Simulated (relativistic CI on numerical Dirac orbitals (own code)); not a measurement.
What each ingredient does to the levels of Th⁸⁹⁺

Base calculation: Dirac-Coulomb-Breit CI, KLI orbitals optimised for each configuration, model QED.

CI space: 1s, 2s, 2p, 3s, 3p, 3d, 4s, 4p, 4d, 4f, 5s, 5p, 5d, 5f, 5g, 6s, 6p, 6d. Levels of other configurations are missing.

The lowest level and the first level of each name with at least 55 % of one term (blank where a level has no safe partner in the second run):

| Level | Base (eV) | Shift (eV) |
| --- | --- | --- |
| 1s 2S_1/2 | 0 | 0 |
| 2p 2P°_1/2 | 92819 | -10179 |
| 2s 2S_1/2 | 92883 | -10241 |
| 2p 2P°_3/2 | 96923 | -14283 |
| 3p 2P°_1/2 | 111316 | -13369 |
| 3s 2S_1/2 | 111335 | -13388 |
| 3d 2D_3/2 | 112538 | -14591 |
| 3p 2P°_3/2 | 112540 | -14594 |
| 3d 2D_5/2 | 112855 | -14909 |
| 4p 2P°_1/2 | 117607 | -14303 |
| 4s 2S_1/2 | 117615 | -14311 |
| 4d 2D_3/2 | 118116 | -14812 |
| 4p 2P°_3/2 | 118117 | -14813 |
| 4f 2F°_5/2 | 118251 | -14947 |
| 4d 2D_5/2 | 118251 | -14947 |
| 4f 2F°_7/2 | 118315 | -15011 |
| 5p 2P°_1/2 | 120444 | -14660 |
| 5s 2S_1/2 | 120448 | -14664 |
| 5d 2D_3/2 | 120701 | -14918 |
| 5p 2P°_3/2 | 120702 | -14918 |
| 5f 2F°_5/2 | 120770 | -14987 |
| 5d 2D_5/2 | 120771 | -14987 |

Question: One thing was changed in a second run, which moved the levels as shown. Which?
A. QED terms removed
B. non-relativistic limit
C. Breit term removed
D. configuration mixing switched off

Answer: B. Non-relativistic limit. Without relativity the fine structure collapses and s electrons lose their extra binding.

Of two timed runs behind this, the shorter took 0.24 s of wall time and the longer 2 s, on one thread (processor not recorded).
